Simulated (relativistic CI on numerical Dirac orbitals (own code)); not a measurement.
What each ingredient does to the levels of Fr62+

Base calculation: Dirac-Coulomb-Breit CI, orbitals from a KLI potential per configuration, model QED, unscaled Slater integrals.

Configurations in the expansion (outside the closed core [Ne]): 3s2 3p6 3d7, 3s2 3p5 3d8, 3s2 3p4 3d9, 3s 3p6 3d8, 3p6 3d9, 3s 3p5 3d9, 3s2 3p6 3d6 4s, 3s2 3p6 3d6 4p, 3s2 3p4 3d8 4s, 3s2 3p6 3d6 4d, 3s2 3p4 3d8 4p, 3s2 3p5 3d7 4s, 3s2 3p6 3d6 4f, 3s2 3p4 3d8 4d, 3s 3p5 3d8 4s, 3s2 3p5 3d7 4p, 3s 3p5 3d8 4p, 3s2 3p6 3d5 4s2, 3s2 3p5 3d7 4d, 3s 3p5 3d8 4d, 3s 3p6 3d7 4s, 3s2 3p6 3d5 4s 4p, 3s2 3p5 3d7 4f, 3p6 3d8 4s, 3s2 3p6 3d6 5s, 3s2 3p6 3d5 4s 4d, 3s 3p6 3d7 4p, 3p6 3d8 4p, 3s2 3p6 3d6 5p, 3s2 3p5 3d6 4s2, 3s2 3p6 3d6 5d, 3s2 3p6 3d6 5f, 3s 3p6 3d6 4s2, 3s2 3p5 3d7 5s. Levels of other configurations are missing.

Variants: (1) Breit term removed. Shifts of the energy above 3s2 3p6 3d7 4F_9/2, in eV, for the lowest level and the first level of each name with at least 55 % of one term (blank where a level changes its place among those of its configuration and J or its character, or is not in the variant):

```
               Level     Base    Δ(1)
  3s2 3p6 3d7 4F_9/2    0.000   0.000
  3s2 3p6 3d7 4F_7/2  145.627  +1.905
 3s2 3p6 3d7 2H_11/2  163.260  +4.733
  3s2 3p6 3d7 2F_7/2  173.333  +2.698
  3s2 3p6 3d7 2F_5/2  178.175  +1.637
  3s2 3p6 3d7 2D_3/2  202.010  +0.310
  3s2 3p6 3d7 4F_5/2  299.648  +4.047
  3s2 3p6 3d7 2H_9/2  310.014  +6.604
3s2 3p5 3d8 4G°_11/2  573.476  +5.517
 3s2 3p5 3d8 2D°_5/2  588.185  +3.718
 3s2 3p5 3d8 4F°_9/2  597.030  +4.988
 3s2 3p5 3d8 2P°_3/2  630.770  +2.117
 3s2 3p5 3d8 4G°_9/2  728.994  +7.725
3s2 3p5 3d8 2H°_11/2  754.350  +9.269
```

At this charge energies of transitions that change n are usually good to better than 1 %, and those within a shell (Δn = 0) to a few per cent.

Ionisation energy from the two ground configurations alone: base 6849.3 eV; Breit term removed 6853.68 eV. The NIST ASD value (theoretical) is 6849 eV.

LS names give the leading component of a level, which can be under half, so a name can repeat, a term be missing and a line seem to break the LS rules.

Time and hardware: of two timed runs behind this, the shorter took 9.6 s of wall time and the longer 11 s, on one thread (processor not recorded).
